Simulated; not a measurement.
Results of a calculation; reference values are marked as such.
Sg5+, 101 electrons, occupied as [Rn] 5f14 6d1. Code: a radial shooting solver on a logarithmic mesh with Libxc functionals. Model: Dirac Kohn-Sham, relativistic LDA (MacDonald-Vosko exchange, VWN5 correlation), spin-unpolarised, spherical densities, finite nucleus; open shells fill j = l - 1/2 first; Fermi nuclear charge, rms radius 5.97 fm (estimated from 0.836 A^(1/3) + 0.57 fm).

Normalised radial functions P(r) = r R(r) (large component), r in bohr:

```
   r/bohr * 6s1/2, o 6d3/2 (the largest magnitude, 1.11, reaches the edge; | marks zero, & curves that meet)
 0.001569                             o  *
 0.002109                             o   *
 0.002859                             o   *
 0.003844                             o   *
 0.005168                             o   *
 0.007004                             o  *
 0.009416                             o *
  0.01276                            *o
  0.01716                          *  |o
  0.02325                        *    |o
  0.03126                       *     | o
  0.04203                          *  |   o
  0.05696                             |  * o
  0.07659                             |    o  *
   0.1038                             |  o   *
   0.1395                          *o |
   0.1891                  *    o     |
   0.2543                       o*    |
   0.3419                             | o        *
   0.4633                             |        o     *
   0.6229                         *   |       o
   0.8442    *                    o   |
    1.135  *          o               |
    1.538        o     *              |
    2.068            o           *    |
    2.781                    o       *|
    3.768                          o  *
    5.067                             &
```

6s1/2: eigenvalue -143.54 eV, 5 radial nodes at r = 0.0117, 0.0501, 0.130, 0.282, 0.593 bohr, <r> = 1.08 bohr, 90 % of the charge inside 1.53 bohr. 6d3/2: eigenvalue -53.572 eV, 3 radial nodes at r = 0.125, 0.323, 0.780 bohr, <r> = 1.76 bohr, 90 % of the charge inside 2.56 bohr.

The run behind this needed 0.22 s of wall time on one thread (processor not recorded).
